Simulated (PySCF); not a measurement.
Al(OH)3(SH2) (AlH5O3S), SMILES S.[OH][Al]([OH])[OH] (of its parts, which are bonded in the computed structure), neutral, multiplicity 1. Coordinates come from a B3LYP-D3(BJ)/def2-SVP optimisation. The structure was generated by enumeration; whether it is a known compound was not checked. The values are those of a single conformer.

Calculation: B3LYP-D3(BJ)/def2-SVP in PySCF.

Harmonic wavenumbers (cm⁻¹): 91, 100, 147, 176, 205, 219, 239, 283, 288, 321, 400, 424, 597, 624, 643, 686, 893, 906, 1197, 2657, 2676, 3906, 3910, 3924. Rotational constants (GHz): 3.270, 1.960, 1.920; symmetry number 1.

Work out the zero-point energy and the ideal-gas rigid-rotor harmonic-oscillator thermochemistry at 298.15 K and 1 atm.

ZPE = ½ Σ hcν = ½ × 25511 cm⁻¹ = 36.47 kcal/mol. H − E(el) = 43.16 kcal/mol. Entropy in cal/(mol K): translation 40.06, rotation 27.66, vibration 26.09, total 93.81. G − E(el) = 15.19 kcal/mol. Cp = 34.01 cal/(mol K). Modes under 150 cm⁻¹ make the vibrational entropy uncertain.
